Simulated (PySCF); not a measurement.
# Finite-field polarisability of Ne⁺ (neon, charge +1)

[He] 2s2 2p5, 2P determinant. Calculation: PySCF 2.14, in dyall-av2z; the non-relativistic Hamiltonian (point nucleus). Frozen: 1s2. Energy changes in a uniform field (μhartree):

```json
{"axis": "x", "F (au)": "0.013", "HF": "-100.734", "MP2": "-103.462", "CCSD": "-103.381", "CCSD(T)": "-103.578"}
{"axis": "x", "F (au)": "0.026", "HF": "-402.952", "MP2": "-413.869", "CCSD": "-413.542", "CCSD(T)": "-414.331"}
{"axis": "y", "F (au)": "0.014", "HF": "-106.147", "MP2": "-110.666", "CCSD": "-110.774", "CCSD(T)": "-111.112"}
{"axis": "y", "F (au)": "0.028", "HF": "-424.656", "MP2": "-442.745", "CCSD": "-443.179", "CCSD(T)": "-444.534"}
```

By symmetry the remaining axis equals y.

Q: Derive α along x at CCSD(T) from the two fields.

A: With ΔE = −αF²/2 − γF⁴/24, α = −(16 ΔE(F) − ΔE(2F))/(6F²) = 1.226 bohr³.

Q: And the mean polarisability at each level?

A: The components xx, yy, zz at CCSD(T) are 1.226, 1.134, 1.134, the third axis being equal by symmetry to one of the two computed. Means: HF 1.119, MP2 1.161, CCSD 1.161, CCSD(T) 1.164 bohr³.

A double-zeta set is small for polarisabilities.
